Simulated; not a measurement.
Consider the ligand exchange at a B–Cl bond: `C=C(F)BCl` + H₂S → `C=C(F)BS` + HCl.

Isolated molecules relaxed with PBE0-D4/def2-TZVP; ΔE leaves out vibrations. CCSD(T)/CBS is the MP2 limit (def2-TZVPP, def2-QZVPP) plus CCSD(T) − MP2 in def2-TZVPP, frozen cores. This one scheme is used for every species. Functionals use def2-TZVPP. B3LYP here is the variant with VWN-RPA as its local correlation; programs differ in this. Each species was taken in one conformer, which may not be the lowest.

`C=C(F)BCl`:

```xyz
8

C     0.751   -1.030   -0.342
C     0.130   -0.148    0.439
F     0.265   -0.250    1.772
B    -0.741    0.988   -0.130
Cl   -1.535    2.119    0.919
H     1.363   -1.828    0.064
H     0.643   -0.949   -1.415
H    -0.876    1.099   -1.308
```

H₂S:

```xyz
3

S    -0.200   -0.113    0.575
H     0.137    1.002   -0.089
H     0.063   -0.889   -0.486
```

`C=C(F)BS`:

Z-matrix (Å, degrees):
```
C
C 1 1.330
H 1 1.081 2 119.1
H 1 1.084 2 122.0 3 180.0
F 2 1.352 1 118.3 3 180.0
B 2 1.543 1 124.4 3 0.0
S 6 1.775 2 118.9 1 180.0
H 6 1.190 2 119.7 1 -0.0
H 7 1.343 6 97.2 2 180.0
```

HCl:

Cartesian coordinates in Å:
```
Cl 0.202 -0.020 -0.606
H -0.202 0.020 0.606
```

Is it downhill or uphill in electronic energy at CCSD(T)/CBS, and by how much? (An estimate is asked.)

The calculation gave: Nearly level: ΔE = -0.1 kJ/mol.

What do these levels give: B97M-V, B3LYP-D4, BHLYP-D4, PBE, revPBE, BLYP, CAM-B3LYP, RPA@PBE/def2-TZVPP, MP2/def2-TZVPP, CCSD(T)/def2-TZVPP, HF/def2-QZVPP, CCSD/CBS(def2)? (An estimate is asked.)

The calculation gave: B97M-V 0.1, B3LYP-D4 0.3, BHLYP-D4 3.3, PBE -2.8, revPBE -1.4, BLYP 1.8, CAM-B3LYP 3.3, RPA@PBE/def2-TZVPP 0.9, MP2/def2-TZVPP -0.3, CCSD(T)/def2-TZVPP 0.0, HF/def2-QZVPP 12.2, CCSD/CBS(def2) 1.6 kJ/mol.

Largest T1 diagnostic among the species: 0.014.

From BLYP to BHLYP (50 % exact exchange), in def2-TZVPP and without D4, ΔE moves by +3.4 kJ/mol. In def2-TZVPP, CCSD(T) changes the Hartree–Fock value by −11.8 kJ/mol (the triples alone add −1.8 kJ/mol) and MP2 changes it by −12.1 kJ/mol.

Wall times of runs on species here (2 to 9 atoms): PBE0-D4/def2-TZVPP single point (4 runs), 0.2 to 4.3 s each; B97M-V/def2-TZVPP single point (4 runs), 0.55 to 12 s each; BHLYP-D4/def2-TZVPP single point (4 runs), 0.25 to 75 s each; PBE0-D4/def2-TZVP relaxation (4 runs), 0.6 to 39 s each; CCSD(T)/def2-TZVPP single point (4 runs), 0.25 s to 2.7 min each; PBE0-D4/def2-TZVP vibrational analysis (4 runs), 1.5 s to 2.9 min each. They ran on 2 threads of AMD EPYC 9R45 or Arm Neoverse V1 (where recorded). Some hosts were shared, and the program was a development build.
